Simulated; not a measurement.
Reaction (formal hydrolysis of a C–N bond): `CBCN` + H₂O → `CBCO` + NH₃

Gas-phase electronic energies from the program, PBE0-D4/def2-TZVP geometries. CBS: MP2 limit from def2 TZ/QZ plus the TZ coupled-cluster correction, frozen cores. This one scheme is used for every species. DFT in def2-TZVPP. B3LYP here is the variant with VWN-RPA as its local correlation; programs differ in this. HSE06 is defined as in plane-wave codes. One conformer a species, not always the lowest.

`CBCN`:

```xyz
12

C    -1.182   -1.235   -0.778
B    -0.646   -0.087    0.128
C     0.834    0.386    0.064
N     1.142    1.639    0.727
H    -0.423   -1.752   -1.371
H    -1.902   -0.788   -1.478
H    -1.763   -1.971   -0.213
H    -1.394    0.426    0.920
H     1.379   -0.497    0.470
H     1.157    0.428   -0.985
H     2.133    1.747    0.899
H     0.666    1.704    1.617
```

H₂O:

Z-matrix (Å, degrees):
```
O
H 1 0.960
H 1 0.960 2 105.1
```

`CBCO`:

```xyz
11

C     0.707    0.007    1.443
B     0.460   -0.177   -0.082
C    -0.895    0.186   -0.748
O    -1.042   -0.014   -2.141
H     1.578    0.656    1.601
H    -0.136    0.413    2.004
H     0.993   -0.954    1.888
H     1.348   -0.618   -0.772
H    -1.110    1.242   -0.506
H    -1.686   -0.370   -0.214
H    -0.217   -0.371   -2.475
```

NH₃:

Z-matrix (Å, degrees):
```
N
H 1 1.013
H 1 1.013 2 107.1
H 1 1.013 2 107.1 3 -114.5
```

| level | ΔE (kJ/mol) | difference from CCSD(T)/CBS |
| --- | --- | --- |
| LDA (SPW92) | 11.0 | -5.2 |
| PBE-D4 | 10.1 | -6.1 |
| r2SCAN-D4 | 9.4 | -6.8 |
| B97M-V | 7.6 | -8.6 |
| PBE0-D4 | 12.7 | -3.5 |
| B3LYP-D4 | 9.9 | -6.3 |
| r2SCANh-D4 | 10.5 | -5.7 |
| r2SCAN0-D4 | 12.0 | -4.2 |
| HSE06-D4 | 12.6 | -3.6 |
| BHLYP-D4 | 11.3 | -4.9 |
| CAM-B3LYP-D4 | 9.7 | -6.5 |
| ωB97X-V | 10.5 | -5.7 |
| B2PLYP | 10.8 | -5.4 |
| PBE | 8.6 | -7.6 |
| revPBE | 7.7 | -8.5 |
| BLYP | 4.9 | -11.3 |
| r2SCAN | 8.9 | -7.3 |
| PBE0 | 11.4 | -4.8 |
| r2SCANh | 10.0 | -6.2 |
| r2SCAN0 | 11.5 | -4.7 |
| HSE06 | 11.4 | -4.8 |
| BHLYP | 9.6 | -6.6 |
| CAM-B3LYP | 8.4 | -7.8 |
| LC-ωPBE | 11.9 | -4.3 |
| RPA@PBE/def2-TZVPP | 12.5 | -3.7 |
| HF/def2-SVP | 9.2 | -7.0 |
| MP2/def2-SVP | 15.6 | -0.6 |
| CCSD/def2-SVP | 12.7 | -3.5 |
| CCSD(T)/def2-SVP | 12.4 | -3.8 |
| HF/def2-TZVPP | 9.6 | -6.6 |
| MP2/def2-TZVPP | 17.7 | 1.5 |
| SCS-MP2/def2-TZVPP | 15.0 | -1.2 |
| CCSD/def2-TZVPP | 14.0 | -2.2 |
| CCSD(T)/def2-TZVPP | 14.0 | -2.2 |
| HF/def2-QZVPP | 10.0 | -6.2 |
| MP2/def2-QZVPP | 19.1 | 2.9 |
| SCS-MP2/def2-QZVPP | 16.4 | 0.2 |
| HF/CBS(def2) | 10.0 | -6.2 |
| MP2/CBS(def2) | 19.9 | 3.7 |
| CCSD/CBS(def2) | 16.2 | 0.0 |
| CCSD(T)/CBS | 16.2 | 0 |

What do rigid-rotor, harmonic-oscillator terms from PBE0-D4/def2-TZVP frequencies (298.15 K, 1 bar) make of the CCSD(T)/CBS value? (An estimate is asked.)

The program gave: ΔZPE = -0.1 kJ/mol, ΔH = +16.4 kJ/mol, ΔS = 9 J/(mol·K), ΔG = +13.8 kJ/mol.

Largest T1 diagnostic among the species: 0.010.

At CCSD(T), def2-SVP lies −3.8 kJ/mol from the extrapolated value and def2-TZVPP −2.2 kJ/mol. In def2-TZVPP, CCSD(T) changes the Hartree–Fock value by +4.4 kJ/mol (the triples alone add +0.0 kJ/mol) and MP2 changes it by +8.1 kJ/mol.

CCSD(T)/CBS has its own doubt, a few kJ/mol and more with outer-core shells, so smaller differences from it don't rank the levels.

Wall times of runs on species here (3 to 12 atoms): PBE0-D4/def2-TZVPP single point (4 runs), 0.2 to 3.5 s each; CCSD(T)/def2-SVP single point (4 runs), 0.15 to 5.5 s each; B3LYP-D4/def2-TZVPP single point (4 runs), 0.25 to 5.5 s each; wB97X-V/def2-TZVPP single point (4 runs), 0.5 to 11 s each; PBE0-D4/def2-TZVP relaxation (4 runs), 0.8 to 55 s each; PBE0-D4/def2-TZVP vibrational analysis (4 runs), 0.8 s to 3.1 min each. They ran on 2 threads of various AMD EPYC and Arm Neoverse processors (where recorded). Some hosts were shared with other jobs. The program was a development build.
